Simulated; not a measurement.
fac-FeCl3(THF)3 (C12H24Cl3FeO3). Charge 0, multiplicity 4. Geometry PBE-D4/def2-SVP.

```xyz
43

Fe   -1.4568    0.3690   -0.0537
Cl   -1.8162    2.5752   -0.1464
O    -0.6372   -1.6080   -0.4042
C     0.2556   -1.8154   -1.5365
C     0.1458   -3.3004   -1.8551
C    -1.3410   -3.5535   -1.5801
C    -1.5821   -2.7281   -0.3228
H     1.2616   -1.4639   -1.2415
H    -0.1103   -1.1994   -2.3843
H     0.4497   -3.5251   -2.8964
H     0.7834   -3.9022   -1.1730
H    -1.9568   -3.1513   -2.4102
H    -1.5950   -4.6220   -1.4386
H    -2.6013   -2.3107   -0.2342
H    -1.3449   -3.2881    0.6077
Cl   -2.5414    0.0702   -1.9602
O    -0.2051    0.6060    1.5778
C     0.3361   -0.6064    2.1770
C     0.6864   -0.2116    3.6054
C    -0.4488    0.7670    3.9317
C    -0.5838    1.5530    2.6342
H     1.1910   -0.9363    1.5558
H    -0.4577   -1.3814    2.1558
H     0.7236   -1.0890    4.2803
H     1.6728    0.2971    3.6471
H    -1.3894    0.2114    4.1230
H    -0.2384    1.4204    4.8004
H    -1.6060    1.9106    2.4152
H     0.1224    2.4089    2.5734
Cl   -2.9964   -0.4247    1.4606
O     0.6258    1.0181   -1.1586
C     1.5283    1.8576   -0.4014
C     2.2626    2.7047   -1.4365
C     1.1551    2.9243   -2.4746
C     0.4772    1.5580   -2.5016
H     2.1880    1.2037    0.2047
H     0.9270    2.4982    0.2790
H     2.6610    3.6445   -1.0056
H     3.1123    2.1432   -1.8802
H     0.4363    3.6871   -2.1121
H     1.5291    3.2354   -3.4695
H    -0.6033    1.5932   -2.7405
H     0.9805    0.8609   -3.2113
```

LC-ωPBE has ω = 0.4 bohr⁻¹. Single mean-field runs in def2-TZVP are fitted with def2-universal-jkfit. At r2SCAN-D4/def2-TZVP, PBE0-D4/def2-TZVP, BHLYP-D4/def2-TZVP, LC-ωPBE/def2-TZVP the charge 0 quartet is spin-contaminated (final ⟨S²⟩ up to 4.06, 3.75 for a pure state). The name describes the sextet; other states may take another shape. At PBE0-D4/def2-TZVP a sextet of charge 0 lies 1.05 eV below the quartet, each at its own geometry.

(1) Estimate the α-spin orbital energies around the gap (eV) with PBE-D4/def2-TZVP, r2SCAN-D4/def2-TZVP, PBE0-D4/def2-TZVP, BHLYP-D4/def2-TZVP, LC-ωPBE/def2-TZVP.

## Answers

(1) 
```tsv
orbital	PBE-D4/def2-TZVP	r2SCAN-D4/def2-TZVP	PBE0-D4/def2-TZVP	BHLYP-D4/def2-TZVP	LC-ωPBE/def2-TZVP
HOMO−5	-6.12	-6.47	-7.80	-9.29	-10.62
HOMO−4	-6.06	-6.45	-7.60	-8.99	-10.39
HOMO−3	-5.95	-6.37	-7.44	-8.68	-10.21
HOMO−2	-5.88	-6.27	-7.41	-8.53	-10.18
HOMO−1	-5.60	-6.18	-7.28	-8.41	-10.04
HOMO	-5.07	-5.60	-6.93	-8.17	-9.53
LUMO	-4.31	-4.68	-4.11	-3.62	-2.16
LUMO+1	-0.33	0.27	0.45	1.08	2.50
LUMO+2	0.23	0.89	1.03	1.64	3.08
LUMO+3	0.33	0.95	1.13	1.74	3.19
LUMO+4	0.62	1.01	1.51	2.17	3.59
LUMO+5	0.69	1.30	1.59	2.28	3.69
β HOMO	-4.45	-4.89	-6.99	-8.34	-9.91
β LUMO	-3.88	-3.57	-2.17	-0.01	-0.21
```

Wall time of the runs with 43 atoms in the input: PBE-D4/def2-TZVP single point, 11 s; r2SCAN-D4/def2-TZVP single point, 19 s; PBE0-D4/def2-TZVP single point, 21 s; LC-wPBE/def2-TZVP single point, 24 s; BHLYP-D4/def2-TZVP single point, 27 s. They ran on one NVIDIA H100 GPU, with 2 threads of AMD EPYC 7R13. Launch command: `dft run in.yaml --threads 2 --pin off --events-out ev --progress --plain --max-ram 32768MiB --backend cuda --devices 0, --max-vram 18GiB`. The times give a sense of scale, and aren't a controlled comparison. The hosts and some GPUs were shared, so the times are rough. The program was a development build.
